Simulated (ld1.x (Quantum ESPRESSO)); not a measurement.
**u(r) = r·R(r): atom against pseudo-atom (americium (Am))**

Columns: radius, all-electron u(r) and pseudo u(r) of the 6d shell (level -2.10 eV) of americium in the configuration [Xe] 4f14 5d10 5f6 6s2 6p6 6d1 7s2 7p0; PBE, scalar-relativistic, PAW scheme, ld1.x (Quantum ESPRESSO) 7.5.

| r (bohr) | all-electron | pseudo |
| --- | --- | --- |
| 0.190 | -0.1002 | -0.0008 |
| 0.380 | -0.0227 | -0.0064 |
| 0.570 | 0.2345 | -0.0208 |
| 0.760 | 0.2211 | -0.0469 |
| 0.950 | 0.0522 | -0.0858 |
| 1.140 | -0.1434 | -0.1368 |
| 1.330 | -0.3096 | -0.1974 |
| 1.520 | -0.4323 | -0.2639 |
| 1.710 | -0.5141 | -0.3315 |
| 1.900 | -0.5631 | -0.3952 |
| 2.090 | -0.5874 | -0.4505 |
| 2.280 | -0.5942 | -0.4938 |
| 2.470 | -0.5890 | -0.5231 |
| 2.660 | -0.5758 | -0.5379 |
| 2.850 | -0.5576 | -0.5392 |
| 3.040 | -0.5361 | -0.5293 |
| 3.230 | -0.5128 | -0.5114 |
| 3.420 | -0.4886 | -0.4887 |
| 3.610 | -0.4639 | -0.4640 |
| 3.800 | -0.4391 | -0.4391 |
| 3.990 | -0.4146 | -0.4146 |
| 4.180 | -0.3905 | -0.3905 |
| 4.370 | -0.3671 | -0.3671 |
| 4.560 | -0.3444 | -0.3444 |
| 4.750 | -0.3225 | -0.3225 |
| 4.940 | -0.3017 | -0.3017 |

(1) How many radial nodes do the two functions have?

(2) At about which radius was the pseudo-wave matched?

(3) Is the pseudo-wave norm-conserving?

## Answers

(1) The all-electron 6d function has n − l − 1 = 3 (the table is too coarse to show those close to the nucleus); the pseudo-wave has 0, since the states of the same l below it are removed with the core.

(2) 3.80 bohr. The columns agree to 0.0005 from 3.42 bohr on; several derivatives are matched, so the curves merge somewhat inside the radius.

(3) No, it belongs to a PAW set: the norm inside the radius is not constrained, and the difference is carried by the augmentation charge.

Cost: the run behind this took 2.7 s of wall time on one thread (processor not recorded).
